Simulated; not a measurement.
Species: the zirconium ion Zr2+. Configuration: [Kr] 5d2 (not the ground configuration).

All-electron calculation, scalar-relativistic Kohn-Sham, PBE, spin-polarised, spherical densities, point nucleus; open shells are filled with parallel spins first (spin-orbit coupling, left out, can overturn this in heavy ions). Program: a radial shooting solver on a logarithmic mesh with Libxc functionals.

Energy parts (Ry):
part                        energy
total                  -7193.57118
kinetic                 7396.84189
electron-nucleus      -17244.67417
Hartree                 2880.38901
exchange-correlation    -226.12791

Orbitals (lengths in bohr, moments of r in powers of bohr; r(max) is where P^2 peaks; r(90%) holds 90 % of the orbital's charge):
| orbital | occ. | eigenvalue (Ry) | r(90%) | <r> | r(max) | <1/r> |
|---|---|---|---|---|---|---|
| 1s up | 1 | -1312.241 | 0.0664 | 0.03707 | 0.02414 | 41.26 |
| 1s down | 1 | -1312.241 | 0.0664 | 0.03707 | 0.02414 | 41.26 |
| 2s up | 1 | -183.6676 | 0.251 | 0.1626 | 0.1370 | 9.250 |
| 2s down | 1 | -183.6646 | 0.251 | 0.1626 | 0.1370 | 9.250 |
| 2p up | 3 | -164.0131 | 0.231 | 0.1417 | 0.1095 | 9.013 |
| 2p down | 3 | -164.0108 | 0.231 | 0.1417 | 0.1095 | 9.013 |
| 3s up | 1 | -31.86526 | 0.678 | 0.4583 | 0.4081 | 3.141 |
| 3s down | 1 | -31.86347 | 0.678 | 0.4583 | 0.4082 | 3.141 |
| 3p up | 3 | -25.46239 | 0.700 | 0.4620 | 0.4022 | 2.982 |
| 3p down | 3 | -25.46036 | 0.700 | 0.4620 | 0.4022 | 2.982 |
| 3d up | 5 | -14.95849 | 0.727 | 0.4522 | 0.3473 | 2.741 |
| 3d down | 5 | -14.95543 | 0.727 | 0.4521 | 0.3473 | 2.741 |
| 4s up | 1 | -6.02915 | 1.73 | 1.192 | 1.072 | 1.134 |
| 4s down | 1 | -6.01525 | 1.73 | 1.193 | 1.072 | 1.134 |
| 4p up | 3 | -4.36227 | 1.94 | 1.321 | 1.166 | 1.009 |
| 4p down | 3 | -4.34951 | 1.95 | 1.323 | 1.166 | 1.008 |
| 4d up | 0 | -2.00906 | 2.69 | 1.757 | 1.452 | 0.7459 |
| 4d down | 0 | -2.00586 | 2.70 | 1.760 | 1.456 | 0.7426 |
| 5s up | 0 | -1.61665 | 4.26 | 2.966 | 2.614 | 0.4400 |
| 5s down | 0 | -1.60397 | 3.94 | 2.799 | 2.642 | 0.4653 |
| 5p up | 0 | -1.24521 | 4.95 | 3.477 | 3.224 | 0.3688 |
| 5d up | 2 | -0.76028 | 6.50 | 4.584 | 4.345 | 0.2840 |
| 4f up | 0 | -0.59589 | 6.48 | 4.348 | 4.004 | 0.2715 |

The highest occupied level is 5d up at -10.344 eV. The configuration is held as typed, so some empty levels lie below it. Spin moment in Bohr magnetons: 2.

The run behind this took 0.31 s of wall time on one thread (processor not recorded).
